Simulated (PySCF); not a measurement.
Species: C₇H₄N₂S.
SMILES with atom numbers: `[N:1]#[C:2][c:3]1[cH:4][s:5][c:6]2[cH:7][cH:8][nH:9][c:10]12` (hydrogens: H11 on C4; H12 on C7; H13 on C8; H14 on N9)

Cartesian coordinates in Å at the GFN2-xTB level; atoms count from 1:
```xyz
14
C7H4N2S angstrom
N      2.274    2.745    0.954
C      1.886    1.741    0.555
C      1.369    0.528    0.078
C      2.120   -0.489   -0.455
S      1.200   -1.860   -0.956
C     -0.264   -1.086   -0.451
C     -1.652   -1.308   -0.394
C     -2.187   -0.176    0.166
N     -1.197    0.722    0.451
C     -0.010    0.180    0.079
H      3.185   -0.500   -0.578
H     -2.184   -2.178   -0.718
H     -3.212    0.050    0.381
H     -1.329    1.630    0.866
```

Vertical excitations from PySCF (density fitting, frozen core in the response, grid level 2 and gas phase unless stated; continuum runs use non-equilibrium linear response for the excitations) on a GFN2-xTB geometry. Reference run:

```tsv
settings	S1, eV (f)	S2, eV (f)	S3, eV (f)	S4, eV (f)	S5, eV (f)	S6, eV (f)	T1, eV (Tamm–Dancoff)	mean α (au)
wB97X-D/def2-SVPD, full TDDFT, 8 singlets	4.76 (0.158)	5.10 (0.168)	5.65 (0.000)	5.90 (0.000)	6.29 (0.005)	6.39 (0.198)	3.22	108.5
```

**Question.** What do these settings give: WP04/def2-SVPD, start guess atom, energy threshold 1e-07 Eh, TDA, 1 singlet?

**Answer.** 
| settings | S1, eV (f) | S2, eV (f) | S3, eV (f) | S4, eV (f) | S5, eV (f) | S6, eV (f) | T1, eV (Tamm–Dancoff) | mean α (au) |
| --- | --- | --- | --- | --- | --- | --- | --- | --- |
| WP04/def2-SVPD, start guess atom, energy threshold 1e-07 Eh, TDA, 1 singlet | 4.37 (0.125) | – | – | – | – | – | 2.90 | 105.4 |

S1 moves by -0.39 eV; functional and response scheme change together, so the shift can't be laid on one. States are counted by energy in each run and needn't keep their character from row to row.

WP04 was designed for NMR shieldings or shifts; total energies of different functionals aren't comparable.

**Question.** Give the leading configurations of S1 (H = HOMO, L = LUMO) and the HOMO–LUMO gap of each run.

**Answer.** 
| settings | S1 configurations (weight) | S1 (eV) | orbital gap (eV) | S1 − gap (eV) |
| --- | --- | --- | --- | --- |
| wB97X-D/def2-SVPD, full TDDFT, 8 singlets | H→L 0.90 | 4.76 | 8.44 | -3.68 |
| WP04/def2-SVPD, start guess atom, energy threshold 1e-07 Eh, TDA, 1 singlet | H→L 0.84 | 4.37 | 4.13 | +0.24 |


The pairwise dispersion term of wB97X-D wasn't added to the energies; at a given geometry it leaves orbitals and properties as they are.

Run times: of two timed runs behind this (inputs of 14 atoms), the shorter took 60 s of wall time and the longer 99 s, on one thread of Arm Neoverse N1 or Intel Xeon at 2.7 GHz. Of these: TDDFT wB97X-D/def2-SVPD, 99 s. The hosts were shared with other jobs.
